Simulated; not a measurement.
The berkelium ion Bk2+, configuration [He] 2s(up 1, down 0) 2p6 3s2 3p6 3d10 4s2 4p6 4d10 4f14 5s2 5p6 5d10 5f9 6s2 6p6 7s1 (not the ground configuration).

Method: scalar-relativistic Kohn-Sham, PBE, spin-polarised, spherical densities, point nucleus; open shells are filled with parallel spins first (spin-orbit coupling, left out, can overturn this in heavy ions); computed with a radial shooting solver on a logarithmic mesh with Libxc functionals.

Energy parts (Ry):
part                        energy
total                  -62290.0381
kinetic                 74915.7205
electron-nucleus      -159241.3240
Hartree                 23047.4290
exchange-correlation    -1011.8636

Orbitals (lengths in bohr, moments of r in powers of bohr):
orbital,occ.,eigenvalue (Ry),<r^2>,<r>,<1/r>,<r^4>
1s up,1,-9767.388,0.0002235,0.01256,136.2,1.457e-07
1s down,1,-9765.356,0.0002235,0.01256,136.2,1.457e-07
2s up,1,-1881.964,0.003299,0.05258,32.20,0.00001919
2s down,0,-1879.618,0.003302,0.05261,32.19,0.00001923
2p up,3,-1535.110,0.003041,0.04978,25.95,0.00001849
2p down,3,-1533.088,0.003043,0.04980,25.95,0.00001853
3s up,1,-487.1771,0.02102,0.1354,11.85,0.0006672
3s down,1,-486.8162,0.02103,0.1354,11.84,0.0006681
3p up,3,-391.7219,0.02301,0.1408,10.11,0.0008281
3p down,3,-391.4564,0.02303,0.1408,10.11,0.0008290
3d up,5,-317.2468,0.01911,0.1279,9.343,0.0006342
3d down,5,-316.8352,0.01914,0.1280,9.334,0.0006362
4s up,1,-129.7076,0.09544,0.2909,5.195,0.01299
4s down,1,-129.5937,0.09552,0.2910,5.192,0.01301
4p up,3,-98.45751,0.1128,0.3153,4.500,0.01846
4p down,3,-98.37748,0.1128,0.3153,4.499,0.01847
4d up,5,-69.72119,0.1212,0.3247,4.077,0.02241
4d down,5,-69.59554,0.1213,0.3249,4.074,0.02245
4f up,7,-39.65157,0.1155,0.3151,3.747,0.02322
4f down,7,-39.59967,0.1154,0.3151,3.747,0.02316
5s up,1,-30.72534,0.3937,0.5936,2.390,0.2162
5s down,1,-30.54778,0.3925,0.5927,2.395,0.2149
5p up,3,-20.75868,0.5033,0.6698,2.044,0.3599
5p down,3,-20.54817,0.5016,0.6686,2.050,0.3577
5d up,5,-10.96621,0.6762,0.7720,1.722,0.6856
5d down,5,-10.71636,0.6752,0.7711,1.726,0.6855
6s up,1,-5.58341,1.872,1.295,1.024,5.022
6s down,1,-5.37531,1.900,1.304,1.015,5.186
6p up,3,-3.19378,2.907,1.608,0.8037,12.59
6p down,3,-3.03776,2.968,1.625,0.7930,13.15
5f up,7,-1.90259,1.512,1.117,1.186,4.668
5f down,2,-1.67604,1.577,1.137,1.173,5.244
7s up,1,-1.28534,11.26,3.180,0.3948,181.6
7s down,0,-1.18854,11.31,3.189,0.3936,182.7

The highest occupied level is 7s up at -17.488 eV. The configuration is held as typed, so some empty levels lie below it. The density falls to 0.001 e/bohr^3 at r = 4.17 bohr. Summed over all electrons, <r^2> = 61.04 bohr^2, which gives a Langevin (diamagnetic) susceptibility term of -48.3 x 10^-6 cm^3/mol.

Run time: the run behind this took 0.33 s on one thread (processor not recorded).
